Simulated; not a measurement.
`[CH3][Sn]([CH3])([F])[F]` + HBr → `[CH3][Sn]([F])([F])[Br]` + CH₄ at 600 K and 1 bar (ligand exchange at the Sn–C bond).

Program: an electronic-structure code. Geometries: PBE0-D4/def2-TZVP. ΔE: electronic, gas phase. CCSD(T)/CBS adds triple-zeta CCSD(T) − MP2 to the extrapolated MP2 energy (def2 sets, frozen cores). This one scheme is used for every species. def2 core potentials past Kr. For Br, Sn outer-core shells are correlated without core-valence functions, which leaves a few kJ/mol of doubt a bond. Scalar relativity is left out up to krypton.

```json
{"species": "`[CH3][Sn]([CH3])([F])[F]`", "CCSD(T)/CBS energy (Eh)": "-493.41870", "H − E (kJ/mol)": "269.8", "S (J/(mol·K))": "494.1"}
{"species": "HBr", "CCSD(T)/CBS energy (Eh)": "-2573.91920", "H − E (kJ/mol)": "33.5", "S (J/(mol·K))": "219.1"}
{"species": "`[CH3][Sn]([F])([F])[Br]`", "CCSD(T)/CBS energy (Eh)": "-3026.91793", "H − E (kJ/mol)": "168.9", "S (J/(mol·K))": "481.8"}
{"species": "CH₄", "CCSD(T)/CBS energy (Eh)": "-40.46206", "H − E (kJ/mol)": "140.4", "S (J/(mol·K))": "215.7"}
```

H − E and S are ideal-gas, rigid-rotor, harmonic terms from PBE0-D4/def2-TZVP. 1 Eh = 2625.50 kJ/mol, R = 8.31446 J/(mol·K).

Problem. By hand: ΔE, ΔH, ΔS and ΔG.

Solution. ΔE = (-3026.91793) + (-40.46206) − (-493.41870) − (-2573.91920) = -0.04209 Eh = -110.5 kJ/mol. Δ(H − E) = 168.9 + 140.4 − 269.8 − 33.5 = 6.0, so ΔH = -104.5 kJ/mol. ΔS = 481.8 + 215.7 − 494.1 − 219.1 = -15.7 J/(mol·K). ΔG = -104.5 − 600 × (-15.7)/1000 = -95.1 kJ/mol.

Problem. By hand: the equilibrium constant, and the temperature at which ΔG would vanish if ΔH and ΔS stayed fixed.

Solution. log₁₀ K = −ΔG/(RT ln 10) = 8.3. ΔG = 0 at ΔH/ΔS = 6656 K, far beyond where these terms or the molecules hold.

ΔH outweighs TΔS. A doubt of 5 kJ/mol in ΔE shifts log₁₀ K by 0.4 here. Modes under 60 cm⁻¹, often nearly free rotors, make the harmonic entropy too high. These are equilibria of isolated gas molecules and say nothing of rates. Largest T1 diagnostic: 0.013 (customary marks: 0.02 for closed shells, 0.045 for open ones).

Wall-clock times of runs on species here (2 to 11 atoms): PBE0-D4/def2-TZVP relaxation (4 runs), 0.85 to 25 s each; PBE0-D4/def2-TZVP vibrational analysis (4 runs), 1.7 s to 2.6 min each. They ran on 2 to 4 threads of AMD EPYC 7R13 or Arm Neoverse V2 (where recorded). Some hosts were shared with other jobs. The program was a development build.
